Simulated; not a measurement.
Program: an electronic-structure code.

input.yaml

```yaml
crystal:
  lattice:
    - [7.67918, 0.0, 0.0]
    - [3.83959, 6.650365, 0.0]
    - [0.0, 0.0, 20.128765]
  atoms:
    - { symbol: H, position: [0.1666667, 0.1666667, 0.0496801] }
    - { symbol: H, position: [0.6666667, 0.1666667, 0.0496801] }
    - { symbol: H, position: [0.1666667, 0.6666667, 0.0496801] }
    - { symbol: H, position: [0.6666667, 0.6666667, 0.0496801] }
    - { symbol: Si, position: [0.1666667, 0.1666667, 0.1242004] }
    - { symbol: Si, position: [0.6666667, 0.1666667, 0.1242004] }
    - { symbol: Si, position: [0.1666667, 0.6666667, 0.1242004] }
    - { symbol: Si, position: [0.6666667, 0.6666667, 0.1242004] }
    - { symbol: Si, position: [-0.1666667, 0.3333333, 0.1631373] }
    - { symbol: Si, position: [0.3333333, 0.3333333, 0.1631373] }
    - { symbol: Si, position: [-0.1666667, 0.8333333, 0.1631373] }
    - { symbol: Si, position: [0.3333333, 0.8333333, 0.1631373] }
    - { symbol: Si, position: [-0.1666667, 0.3333333, 0.2799482] }
    - { symbol: Si, position: [0.3333333, 0.3333333, 0.2799482] }
    - { symbol: Si, position: [-0.1666667, 0.8333333, 0.2799482] }
    - { symbol: Si, position: [0.3333333, 0.8333333, 0.2799482] }
    - { symbol: Si, position: [0.0, 0.0, 0.3188852] }
    - { symbol: Si, position: [0.5, 0.0, 0.3188852] }
    - { symbol: Si, position: [0.0, 0.5, 0.3188852] }
    - { symbol: Si, position: [0.5, 0.5, 0.3188852] }
    - { symbol: F, position: [0.5, 0.0, 0.4038382] }
    - { symbol: F, position: [0.0, 0.5, 0.4038382] }
    - { symbol: F, position: [0.5, 0.5, 0.4038382] }
    - { symbol: Si, position: [0.2398951, 0.5035768, 0.5061793] }
    - { symbol: F, position: [0.0545919, 0.7008471, 0.4803715] }
    - { symbol: F, position: [0.2279146, 0.3184484, 0.4803715] }
    - { symbol: F, position: [0.4369824, 0.4916441, 0.4803715] }
    - { symbol: F, position: [0.2398951, 0.5035768, 0.5836804] }
magnetization:
  spin_polarized: true
basis:
  ecutwfc: 420.0
kpoints:
  mp_grid: { grid: [2, 2, 1] }
hamiltonian:
  xc: pbe
  dispersion: d3bj
  pseudopotentials: { kind: paw, paw: { folder: soft_1 } }
scf:
  occupations: { method: fermi_dirac, width: 0.05 }
  lower_state_search: "off"
  max_iter: 69
neb:
  images: 3
  f_tol: 0.05
  max_iterations: 8
  order_check: false
  constraints: [{ sites: [0, 1, 2, 3, 4, 5, 6, 7] }]
  final_atoms:
    - { symbol: H, position: [0.1666667, 0.1666667, 0.0496801] }
    - { symbol: H, position: [0.6666667, 0.1666667, 0.0496801] }
    - { symbol: H, position: [0.1666667, 0.6666667, 0.0496801] }
    - { symbol: H, position: [0.6666667, 0.6666667, 0.0496801] }
    - { symbol: Si, position: [0.1666667, 0.1666667, 0.1242004] }
    - { symbol: Si, position: [0.6666667, 0.1666667, 0.1242004] }
    - { symbol: Si, position: [0.1666667, 0.6666667, 0.1242004] }
    - { symbol: Si, position: [0.6666667, 0.6666667, 0.1242004] }
    - { symbol: Si, position: [-0.1666667, 0.3333333, 0.1631373] }
    - { symbol: Si, position: [0.3333333, 0.3333333, 0.1631373] }
    - { symbol: Si, position: [-0.1666667, 0.8333333, 0.1631373] }
    - { symbol: Si, position: [0.3333333, 0.8333333, 0.1631373] }
    - { symbol: Si, position: [-0.1666667, 0.3333333, 0.2799482] }
    - { symbol: Si, position: [0.3333333, 0.3333333, 0.2799482] }
    - { symbol: Si, position: [-0.1666667, 0.8333333, 0.2799482] }
    - { symbol: Si, position: [0.3333333, 0.8333333, 0.2799482] }
    - { symbol: Si, position: [0.0, 0.0, 0.3188852] }
    - { symbol: Si, position: [0.5, 0.0, 0.3188852] }
    - { symbol: Si, position: [0.0, 0.5, 0.3188852] }
    - { symbol: Si, position: [0.5, 0.5, 0.3188852] }
    - { symbol: F, position: [0.5, 0.0, 0.4038382] }
    - { symbol: F, position: [0.0, 0.5, 0.4038382] }
    - { symbol: F, position: [0.5, 0.5, 0.4038382] }
    - { symbol: Si, position: [0.2398951, 0.5035768, 0.5061793] }
    - { symbol: F, position: [0.0545919, 0.7008471, 0.4803715] }
    - { symbol: F, position: [0.2279146, 0.3184484, 0.4803715] }
    - { symbol: F, position: [0.4369824, 0.4916441, 0.4803715] }
    - { symbol: F, position: [0.2398951, 0.5035768, 0.5836804] }
```

Run as:

```bash
$ dft run input.yaml --threads 4 --pin off --max-ram 10240MiB --backend cpu --events-out ev --progress --plain --runs-dir out
```

Q: What happens when this is run?

A: The input was rejected before any iteration.

```
Error: invalid value for `neb.final_atoms`: is identical to crystal.atoms — the two endpoints must differ for a path to exist
```

Timing: the PBE-D3(BJ) path search behind this (28 atoms in its input) lasted 0.03 s of wall time on 4 threads of Arm Neoverse V2. The host was shared with other jobs. The program was a development build.
